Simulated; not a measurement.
The same path of ClH3Sn + H2O (8 atoms, charge 0, multiplicity 1) was run 3 times with different band settings. Lost on the way: Sn1–H2, O6–H8. Made: Sn1–O6, H2–H8.

Method: RKS revPBE-D4/def2-SVP.

Relaxed end points:

```xyz
8
Properties=species:S:1:pos:R:3
Sn 0.000 -0.328 -0.017
H 0.116 -0.758 1.648
H 1.468 -0.122 -0.886
Cl -1.287 1.717 -0.187
H -1.051 -1.444 -0.834
O 1.458 1.917 1.294
H 1.157 1.894 2.222
H 0.732 2.416 0.859
```

```xyz
8
Properties=species:S:1:pos:R:3
Sn 0.289 0.231 -0.835
H -0.082 0.949 3.882
H 1.408 0.397 -2.143
Cl -1.456 1.801 -1.252
H -0.394 -1.315 -0.529
O 1.156 0.728 0.914
H 1.475 1.652 0.889
H 0.198 0.849 3.173
```

Common settings: movable images 5; climbing image yes; spring 5.0 eV/Å²; optimiser quadratic models (default); iteration limit 60; end points relaxed.

| run | start path | force threshold |
| --- | --- | --- |
| 1 | through a guess of the saddle point | 0.05 eV/Å |
| 2 | straight line | 0.05 eV/Å |
| 3 | through a guess of the saddle point | 0.2 eV/Å |

(1) What does each run give, and how far can it be trusted?

Results:

(1) Run 1: converged after 39 iterations, highest image 1.330 eV above the first end. A vibrational analysis at the climbing image gives one clearly imaginary mode, 1152i cm⁻¹: a first-order saddle point.
Run 2: converged after 23 iterations, highest image 1.500 eV above the first end. The order of the point at the top wasn't checked.
Run 3: converged after 17 iterations, highest image 1.578 eV above the first end. The threshold of 0.2 eV/Å is loose, so the images may lie well off the minimum-energy path. Neighbouring images differ by up to 1.3 eV, so the band resolves the path poorly. The order of the point at the top wasn't checked.
The orbitals stay closed-shell, which can raise the energy where a bond breaks towards radicals; this wasn't checked here.

Wall time of the runs: revPBE-D4/def2-SVP relaxation (2 runs, 8 atoms), 49 to 60 s each; revPBE-D4/def2-SVP vibrational analysis, 65 s; revPBE-D4/def2-SVP path search (3 runs, 8 atoms), 3.2 to 6.8 min each. They ran on one thread of Arm Neoverse V2. Launch command: `dft run input.yaml --threads 1 --pin off --max-ram 2048MiB --backend cpu --events-out ev --progress --plain --runs-dir out`. This isn't a like-for-like benchmark. The hosts were shared with other jobs. The program was a development build.
